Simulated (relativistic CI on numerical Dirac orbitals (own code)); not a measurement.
**Line list: Electric-dipole lines, Rf XCVIII**

Computed by Dirac-Coulomb-Breit CI, orbitals from a KLI potential per configuration, model QED (radiative potential, 1s self-energy scaled to tabulated hydrogen-like ionisation energies), unscaled Slater integrals (own radial code, finite nucleus).

CI space (outside the closed core 1s2): 2s²2p³, 2s2p⁴, 2p⁵, 2s²2p²3s, 2s²2p²3p, 2s²2p²3d, 2p⁴3s, 2p⁴3p, 2s2p³3s, 2p⁴3d, 2s2p³3p, 2s²2p²4s, 2s2p³3d, 2s²2p²4p, 2s²2p²4d, 2s²2p²4f. Levels of other configurations are missing.

```csv
λ vac (nm),Lower,Upper,A (s⁻¹),gf,Branching (%)
0.04597,2s²2p³ ⁴S°3/2 [2],2s²2p²3d ²D3/2 [175],5.30e+15,6.72e-01,75.9
0.04598,2s²2p³ ²P°1/2 [4],2s²2p²3d ²D3/2 [177],6.66e+15,8.44e-01,93.0
0.04600,2s²2p³ ²D°5/2 [3],2s²2p²3d ²F7/2 [173],6.94e+15,1.76e+00,99.3
0.04620,2s²2p³ ²P°3/2 [1],2s²2p²3d ²D3/2 [56],7.42e+15,9.50e-01,83.7
0.04621,2s²2p³ ²P°3/2 [1],2s²2p²3d ²D5/2 [55],8.99e+15,1.73e+00,95.6
0.04711,2s²2p³ ²D°5/2 [3],2s²2p²4d ²F7/2 [149],3.06e+15,8.16e-01,82.6
0.04949,2s²2p³ ²D°5/2 [3],2s2p³3p ²F7/2 [102],2.51e+15,7.37e-01,94.8
0.04956,2s²2p³ ²P°3/2 [1],2s2p³3p ²D5/2 [33],2.57e+15,5.68e-01,99.3
0.06232,2s²2p³ ⁴S°3/2 [2],2s²2p²3d ²D5/2 [66],7.04e+15,2.46e+00,78.8
0.06235,2s²2p³ ²D°5/2 [3],2s²2p²3d ²F7/2 [67],9.79e+15,4.56e+00,100.0
0.06238,2s²2p³ ⁴S°3/2 [2],2s²2p²3d ²F5/2 [65],2.06e+15,7.23e-01,42.1
0.06239,2s²2p³ ⁴S°3/2 [2],2s²2p²3d ²P3/2 [64],3.92e+15,9.15e-01,88.9
0.06243,2s²2p³ ²D°5/2 [3],2s²2p²3d ²F5/2 [65],2.83e+15,9.92e-01,57.7
0.06254,2s2p⁴ ⁴P5/2 [5],2s2p³3d ⁴D°7/2 [82],8.23e+15,3.86e+00,99.2
0.06256,2s²2p³ ²P°3/2 [1],2s²2p²3d ²D5/2 [18],6.11e+15,2.15e+00,99.9
0.06256,2s2p⁴ ⁴P5/2 [5],2s2p³3d ²D°5/2 [81],4.62e+15,1.63e+00,83.3
0.06260,2s²2p³ ²P°1/2 [4],2s²2p²3d ²D3/2 [68],6.02e+15,1.42e+00,90.2
0.06262,2s2p⁴ ²S1/2 [6],2s2p³3d ²P°3/2 [87],4.10e+15,9.65e-01,63.2
0.06265,2s2p⁴ ²P3/2 [7],2s2p³3d ²D°5/2 [86],8.64e+15,3.05e+00,93.3
0.15056,2s²2p³ ²D°5/2 [3],2s2p⁴ ²D3/2 [11],6.22e+14,8.46e-01,69.1
0.15125,2s²2p³ ²P°3/2 [1],2s2p⁴ ²P3/2 [7],7.64e+14,1.05e+00,100.0
0.15243,2s2p⁴ ²P3/2 [7],2p⁵ ²P°3/2 [13],7.49e+14,1.04e+00,66.3
0.15299,2s²2p³ ²D°5/2 [3],2s2p⁴ ²D5/2 [10],3.51e+14,7.40e-01,93.1
0.17601,2s²2p²3p ²P°3/2 [16],2s²2p²4d ²D5/2 [41],6.35e+14,1.77e+00,25.1
0.17842,2s²2p²3d ²G7/2 [53],2s²2p²4f ²H°9/2 [156],1.26e+15,6.03e+00,92.0
0.17876,2s²2p²3d ²D3/2 [17],2s²2p²4f ²F°5/2 [42],1.25e+15,3.59e+00,92.1
0.18839,2s²2p²3d ²G9/2 [63],2s²2p²4f ²H°11/2 [165],1.28e+15,8.14e+00,99.4
0.18849,2s²2p²3d ⁴D7/2 [62],2s²2p²4f ⁴G°9/2 [161],1.07e+15,5.70e+00,82.4
0.18935,2s²2p²3d ²D5/2 [18],2s²2p²4f ²F°7/2 [43],1.26e+15,5.41e+00,95.5
0.18952,2s²2p²3d ²F7/2 [67],2s²2p²4f ²G°9/2 [163],9.64e+14,5.19e+00,72.6
```

Terms are leading LS components. Brackets give the number of a level in order of energy, since labels repeat. The list gives strong lines, with weight on those to low levels, without lines whose two gauges differ by over a factor of 2.5, among the lowest 177 of 359 levels, so that lines to higher ones, which can be the strongest, are missing. Levels whose partners in the same complex of configurations lie outside the list can be far off, and so can their lines. Rates are taken at the computed energies, electric ones in the length gauge.

At this charge energies of transitions that change n are usually good to better than 1 %, and those within a shell (Δn = 0) to a few per cent.

LS names give the leading component of a level, which can be under half, so a name can repeat, a term be missing and a line seem to break the LS rules.

The run behind this needed 0.76 s of wall time on one thread (processor not recorded).
